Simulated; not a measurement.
`C[CH2][Al]([OH])[F]` + H₂Te → `[OH][Al]([F])[TeH]` + `CC` at 298.15 K and 1 bar (ligand exchange at the Al–C bond).

Program: an electronic-structure code. Geometries: PBE0-D4/def2-TZVP. ΔE: electronic, gas phase. CCSD(T)/CBS is the MP2 limit (def2-TZVPP, def2-QZVPP) plus CCSD(T) − MP2 in def2-TZVPP, frozen cores. This one scheme is used for every species. Elements past krypton have def2 core potentials. For Te outer-core shells are correlated without core-valence functions, which leaves a few kJ/mol of doubt a bond. One conformer a species, not always the lowest.

```
              species  CCSD(T)/CBS energy (Eh)  H − E (kJ/mol)  S (J/(mol·K))
`C[CH2][Al]([OH])[F]`               -496.85081           235.4          359.6
                 H₂Te               -268.91024            41.3          228.4
 `[OH][Al]([F])[TeH]`               -686.08822            81.4          348.0
                 `CC`                -79.71954           207.7          227.7
```

H − E and S are ideal-gas, rigid-rotor, harmonic terms from PBE0-D4/def2-TZVP, for one conformer and one mirror image of each species. 1 Eh = 2625.50 kJ/mol, R = 8.31446 J/(mol·K).

Question: By hand: ΔE, ΔH, ΔS and ΔG.

Answer: ΔE = (-686.08822) + (-79.71954) − (-496.85081) − (-268.91024) = -0.04671 Eh = -122.6 kJ/mol. Δ(H − E) = 81.4 + 207.7 − 235.4 − 41.3 = 12.4, so ΔH = -110.2 kJ/mol. ΔS = 348.0 + 227.7 − 359.6 − 228.4 = -12.3 J/(mol·K). ΔG = -110.2 − 298.15 × (-12.3)/1000 = -106.5 kJ/mol.

Question: By hand: the equilibrium constant, and the temperature at which ΔG would vanish if ΔH and ΔS stayed fixed.

Answer: log₁₀ K = −ΔG/(RT ln 10) = 18.7. ΔG = 0 at ΔH/ΔS = 8959 K, far beyond where these terms or the molecules hold.

The number of gas molecules stays the same, so ΔS is small and ΔH decides. A doubt of 5 kJ/mol in ΔE shifts log₁₀ K by 0.9 here. Other conformers and mirror images would add mixing entropy, several J/(mol·K) or more a flexible species. Modes under 60 cm⁻¹, often nearly free rotors, make the harmonic entropy too high. These are equilibria of isolated gas molecules and say nothing of rates. Largest T1 diagnostic: 0.012 (customary marks: 0.02 for closed shells, 0.045 for open ones).

Wall times of runs on species here (3 to 11 atoms): PBE0-D4/def2-TZVPP single point (4 runs), 0.25 to 3 s each on 2 to 4 threads; MP2/def2-QZVPP single point (2 runs), 15 to 16 s each on 2 to 4 threads; PBE0-D4/def2-TZVP relaxation (4 runs), 1.4 to 34 s each on 2 to 4 threads; CCSD(T)/def2-TZVPP single point (4 runs), 0.75 s to 1.9 min each on 2 to 4 threads; PBE0-D4/def2-TZVP vibrational analysis (4 runs), 1.5 s to 1.8 min each on 2 to 4 threads; CCSD(T)/def2-QZVPP single point (2 runs), 3 s to 4.8 min each on 2 threads. They ran on Arm Neoverse V1 or Arm Neoverse V2 (where recorded). Some hosts were shared, so the times are rough. The program was a development build.
